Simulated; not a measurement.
```yaml
crystal:
  periodic: [false, false, false]
  atoms:
    - {symbol: Sn, position_ang: [0.137302, 2.075518, 3.666286]}
    - {symbol: Sn, position_ang: [2.047823, 2.888667, 0.377952]}
    - {symbol: Sn, position_ang: [3.020255, 0.140625, 1.916787]}
    - {symbol: Sn, position_ang: [0.289846, 2.275896, -2.166686]}
    - {symbol: Sn, position_ang: [1.974023, -2.456473, 0.463807]}
    - {symbol: Sn, position_ang: [-2.342463, 0.407533, 2.263027]}
    - {symbol: Sn, position_ang: [-0.154633, -1.794925, 2.712510]}
    - {symbol: Sn, position_ang: [-1.752178, 2.708230, 0.214221]}
    - {symbol: Sn, position_ang: [2.440177, 0.139831, -1.275192]}
    - {symbol: Sn, position_ang: [-0.146200, -1.446745, -2.468245]}
    - {symbol: Sn, position_ang: [-1.820226, -2.577281, 0.089785]}
    - {symbol: Sn, position_ang: [-2.787691, 0.166487, -1.443494]}
    - {symbol: O, position_ang: [1.663497, 0.879773, 0.560328]}
    - {symbol: O, position_ang: [-0.618007, 0.064004, 3.280795]}
    - {symbol: O, position_ang: [-1.380311, 2.203118, 2.103554]}
    - {symbol: O, position_ang: [0.111282, 3.205683, -0.356533]}
    - {symbol: O, position_ang: [2.236178, 2.233877, -1.545346]}
    - {symbol: O, position_ang: [1.779067, -1.516877, 2.270911]}
    - {symbol: O, position_ang: [3.379596, -1.001675, 0.260120]}
    - {symbol: O, position_ang: [-1.641699, 1.878857, -1.654364]}
    - {symbol: O, position_ang: [0.752892, 0.377744, -2.486029]}
    - {symbol: O, position_ang: [0.026640, -2.849757, 0.976196]}
    - {symbol: O, position_ang: [1.507732, -1.739956, -1.316297]}
    - {symbol: O, position_ang: [-2.022044, -1.531341, 1.853278]}
    - {symbol: O, position_ang: [-2.910080, 1.014065, 0.430256]}
    - {symbol: O, position_ang: [-1.173929, -0.883115, -0.808780]}
    - {symbol: O, position_ang: [1.237313, 3.281712, 2.264247]}
    - {symbol: O, position_ang: [2.016069, 1.039865, 3.507149]}
    - {symbol: O, position_ang: [3.769989, 1.991815, 1.236945]}
    - {symbol: O, position_ang: [-1.068759, -3.223096, -1.769274]}
    - {symbol: O, position_ang: [-1.972795, -0.651047, -3.199448]}
    - {symbol: O, position_ang: [-3.540901, -1.673917, -0.751740]}
    - {symbol: C, position_ang: [2.838969, 4.815090, 0.184312]}
    - {symbol: C, position_ang: [3.780252, 5.191351, 1.240425]}
    - {symbol: C, position_ang: [4.668845, -0.439613, 3.067928]}
    - {symbol: C, position_ang: [4.305885, -1.125530, 4.310913]}
    - {symbol: C, position_ang: [0.245681, 3.423315, -3.894976]}
    - {symbol: C, position_ang: [1.432536, 3.179749, -4.721285]}
    - {symbol: C, position_ang: [2.850995, -4.332114, 0.606510]}
    - {symbol: C, position_ang: [2.362662, -5.071123, 1.776852]}
    - {symbol: C, position_ang: [-4.006833, 0.644057, 3.482419]}
    - {symbol: C, position_ang: [-4.697858, 1.907942, 3.207752]}
    - {symbol: C, position_ang: [-0.399911, -3.056718, 4.344595]}
    - {symbol: C, position_ang: [-1.677017, -2.815566, 5.023493]}
    - {symbol: C, position_ang: [-2.926894, 4.413880, 0.045776]}
    - {symbol: C, position_ang: [-2.743633, 5.076767, -1.249510]}
    - {symbol: C, position_ang: [4.029855, -0.056793, -2.608691]}
    - {symbol: C, position_ang: [4.531522, -1.427772, -2.689141]}
    - {symbol: C, position_ang: [0.485818, -2.230910, -4.293552]}
    - {symbol: C, position_ang: [-0.551171, -2.986196, -4.998717]}
    - {symbol: C, position_ang: [-2.751654, -4.367915, 0.613965]}
    - {symbol: C, position_ang: [-3.544467, -4.948769, -0.471211]}
    - {symbol: C, position_ang: [-4.554001, 0.901111, -2.275568]}
    - {symbol: C, position_ang: [-4.343595, 1.620260, -3.533368]}
    - {symbol: H, position_ang: [0.741045, 4.069815, 2.141469]}
    - {symbol: H, position_ang: [2.007773, 0.376558, 4.172370]}
    - {symbol: H, position_ang: [4.299930, 2.503062, 1.816967]}
    - {symbol: H, position_ang: [-0.579310, -4.021086, -1.797386]}
    - {symbol: H, position_ang: [-1.943685, -0.109489, -3.962863]}
    - {symbol: H, position_ang: [-4.379879, -1.733245, -0.341010]}
    - {symbol: H, position_ang: [3.279696, 4.826167, -0.784089]}
    - {symbol: H, position_ang: [1.986563, 5.453002, 0.153535]}
    - {symbol: H, position_ang: [4.087292, 6.207468, 1.140601]}
    - {symbol: H, position_ang: [3.352990, 5.082430, 2.209790]}
    - {symbol: H, position_ang: [4.667173, 4.602348, 1.205552]}
    - {symbol: H, position_ang: [5.225520, -1.063374, 2.409294]}
    - {symbol: H, position_ang: [5.243342, 0.438932, 3.243933]}
    - {symbol: H, position_ang: [5.171760, -1.483036, 4.820278]}
    - {symbol: H, position_ang: [3.803460, -0.475917, 4.991248]}
    - {symbol: H, position_ang: [3.671581, -1.961929, 4.131319]}
    - {symbol: H, position_ang: [-0.667442, 3.184197, -4.387056]}
    - {symbol: H, position_ang: [0.175257, 4.433021, -3.564453]}
    - {symbol: H, position_ang: [1.424170, 3.802162, -5.586205]}
    - {symbol: H, position_ang: [2.330158, 3.377994, -4.185773]}
    - {symbol: H, position_ang: [1.481619, 2.169999, -5.054946]}
    - {symbol: H, position_ang: [2.636056, -4.828660, -0.310958]}
    - {symbol: H, position_ang: [3.899551, -4.150694, 0.635843]}
    - {symbol: H, position_ang: [2.812852, -6.035627, 1.828264]}
    - {symbol: H, position_ang: [2.591065, -4.566724, 2.687061]}
    - {symbol: H, position_ang: [1.307489, -5.208032, 1.742073]}
    - {symbol: H, position_ang: [-4.619932, -0.208802, 3.310271]}
    - {symbol: H, position_ang: [-3.644001, 0.580629, 4.481323]}
    - {symbol: H, position_ang: [-5.549709, 2.019924, 3.838111]}
    - {symbol: H, position_ang: [-4.064862, 2.747325, 3.375082]}
    - {symbol: H, position_ang: [-5.035332, 1.959392, 2.199502]}
    - {symbol: H, position_ang: [-0.317808, -4.044363, 3.955846]}
    - {symbol: H, position_ang: [0.440720, -2.890258, 4.976218]}
    - {symbol: H, position_ang: [-1.796221, -3.474228, 5.852658]}
    - {symbol: H, position_ang: [-1.742118, -1.820252, 5.395739]}
    - {symbol: H, position_ang: [-2.505164, -2.966215, 4.372097]}
    - {symbol: H, position_ang: [-3.928245, 4.086742, 0.203593]}
    - {symbol: H, position_ang: [-2.661155, 5.037030, 0.867408]}
    - {symbol: H, position_ang: [-3.351587, 5.949306, -1.317572]}
    - {symbol: H, position_ang: [-1.733459, 5.380907, -1.396236]}
    - {symbol: H, position_ang: [-3.007124, 4.439788, -2.061004]}
    - {symbol: H, position_ang: [3.648530, 0.313636, -3.530751]}
    - {symbol: H, position_ang: [4.763524, 0.632147, -2.263496]}
    - {symbol: H, position_ang: [5.355173, -1.494128, -3.363291]}
    - {symbol: H, position_ang: [4.862416, -1.768675, -1.737203]}
    - {symbol: H, position_ang: [3.784578, -2.105711, -3.029806]}
    - {symbol: H, position_ang: [0.830685, -1.386787, -4.843305]}
    - {symbol: H, position_ang: [1.339179, -2.821427, -4.054941]}
    - {symbol: H, position_ang: [-0.186886, -3.363687, -5.926728]}
    - {symbol: H, position_ang: [-0.895596, -3.814362, -4.426388]}
    - {symbol: H, position_ang: [-1.404899, -2.386220, -5.206605]}
    - {symbol: H, position_ang: [-1.958261, -5.002963, 0.931650]}
    - {symbol: H, position_ang: [-3.334774, -4.131371, 1.472865]}
    - {symbol: H, position_ang: [-4.004115, -5.860562, -0.165076]}
    - {symbol: H, position_ang: [-4.316212, -4.290971, -0.793450]}
    - {symbol: H, position_ang: [-2.948557, -5.158656, -1.327244]}
    - {symbol: H, position_ang: [-5.192206, 0.057595, -2.391135]}
    - {symbol: H, position_ang: [-4.965297, 1.522941, -1.515852]}
    - {symbol: H, position_ang: [-5.256001, 2.036126, -3.895467]}
    - {symbol: H, position_ang: [-3.648568, 2.418792, -3.418858]}
    - {symbol: H, position_ang: [-3.976477, 0.976406, -4.298457]}
basis:
  gaussian: {orbitals: def2-SVP, fitting: {mean_field: def2-universal-jkfit}}
total_charge: 1
hamiltonian: {xc: {name: PBE0}, dispersion: d4}
```

```sh
$ dft run in.yaml --threads 11 --pin off --events-out ev --progress --plain --max-ram 174080MiB --backend cuda --devices 0, --max-vram 75GiB
```

Output, abridged:

```
Functional definition: PBE0
6904 factors; integrals over basis functions are off by at most 2.0e-1 eV
mean field evaluation 1: about -134498.0045 eV, gradient 2.5e2 eV
mean field evaluation 2: about -134396.9293 eV, gradient 3.4e2 eV
mean field evaluation 4: about -134624.9837 eV, gradient 1.8e1 eV
mean field evaluation 8: about -134625.6617 eV, gradient 4.9e-1 eV
mean field evaluation 16: about -134625.6237 eV, gradient 9.4e-4 eV
mean field -134625.62370792 eV, -4947.4004187407 hartree, gradient 1.8e-5 eV, S^2 0.000000; 0 other end points of the search recorded, 0 dependent functions left out
reference -134625.62380314 eV, -4947.4004222402 hartree; 308, 308 occupied and 897, 897 virtual orbitals, 6904 factors
Total energy: -134632.26376965 eV, -4947.6444365088 hartree
```

It took 14 s on 11 threads of AMD EPYC 7R13 on a shared host and a whole NVIDIA H100 80GB HBM3, peak host memory 1.8 GiB.

In the def2 sets Sn takes a core potential; there is no spin–orbit coupling.
